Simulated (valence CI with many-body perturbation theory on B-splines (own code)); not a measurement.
**Questions on Bk XXXIV**

Method: relativistic CI+MBPT: four valence electrons over a frozen Dirac-Fock core [Kr] 4d10 4f14, a basis of 11 s, 11 p, 9 d, 7 f, 5 g, 2 h, 1 i functions for each j, with the one-electron correlation potential Σ1 (screened to all orders), the two-electron term Σ2, the three-electron term Σ3, Breit, model QED; selected single and double excitations, second order for the rest (own B-spline code, finite nucleus).

The last digits are not significant, and no measured levels were compared; by estimate large intervals hold to a few tenths of a per cent, small ones and those within an open d or f shell to about a per cent. The list stops below the first excitations out of the core.

Levels are named by their leading jj configuration (3d3/2^4 stands for four electrons in 3d with j = 3/2), which in mixed levels can hold well under half, so a name can repeat and another be missing.

Rates and lifetimes use the calculated energies. Strong lines usually hold to 10 to 20 %, long lifetimes can be off by a factor of two.

What is the ground level?

(5s^2 5p1/2^2) J=0, composition 69 % 5s2.5p2 3P + 31 % 5s2.5p2 1S.

Where does the other parity begin?

At (5s 5p1/2^2 5p3/2) J=2, 1405500 cm⁻¹.

Among levels below 1732300 cm⁻¹, which E1 lines absorb most strongly from the ground level?

to (5s 5p1/2^2 5p3/2) J=1 at 6.749 nm, f = 1.04.

What is the ionisation energy?

1199.6 eV; NIST lists 1200 ± 60 eV (theoretical).

How well does LS coupling describe the low levels?

Among the lowest 7 levels the leading LS term, summed over configurations, holds 64 % on average. For single configurations the figures are 64 % in LS and 99 % in jj coupling. Terms mix most in the J = 1 level at 1481600 cm⁻¹, where the leading one holds 34 %.

Cost: the run behind this took 1.7 min of wall time on one thread of Arm Neoverse V1. The host was shared with other jobs, which can slow a run.
